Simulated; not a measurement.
Consider the redistribution: `C[CH](C)[Ga]([Cl])[O][SiH3]` + `N[Si]N` → `[NH2][Ga]([Cl])[O][SiH3]` + `CC(C)[Si]N`.

Computed with an electronic-structure code on PBE0-D4/def2-TZVP structures; ΔE is electronic, products minus reactants. CCSD(T)/CBS adds triple-zeta CCSD(T) − MP2 to the extrapolated MP2 energy (def2 sets, frozen cores). This one scheme is used for every species. Functionals use def2-TZVPP. HSE06 is defined as in plane-wave codes. For Ga outer-core shells are correlated without core-valence functions, which leaves a few kJ/mol of doubt a bond. Scalar relativity is left out up to krypton. Each species was taken in one conformer, which may not be the lowest.

(1) Is it downhill or uphill in electronic energy at CCSD(T)/CBS, and by how much? (An estimate is asked.)

(2) What do these levels give: r2SCAN-D4, HSE06-D4, B2PLYP, HF/def2-TZVPP, MP2/def2-QZVPP, SCS-MP2/def2-QZVPP? (Best estimate.)

Largest T1 diagnostic among the species: 0.013.

Answers

(1) The program gave: Uphill: ΔE = +65.3 kJ/mol.

(2) The program gave: r2SCAN-D4 66.8, HSE06-D4 64.9, B2PLYP 65.9, HF/def2-TZVPP 63.2, MP2/def2-QZVPP 65.1, SCS-MP2/def2-QZVPP 64.1 kJ/mol.

From BLYP to BHLYP (50 % exact exchange), in def2-TZVPP and without D4, ΔE moves by −5.5 kJ/mol. At CCSD(T), def2-SVP lies −17.3 kJ/mol from the extrapolated value and def2-TZVPP −5.0 kJ/mol.

Wall times of runs on species here: PBE0-D4/def2-TZVP relaxation (4 runs), 6 s to 3.2 min each. They ran on 2 to 4 threads of various AMD EPYC and Arm Neoverse processors (where recorded), plus one NVIDIA H100 GPU for 2 of the runs. Some shared hosts and GPUs; development build.
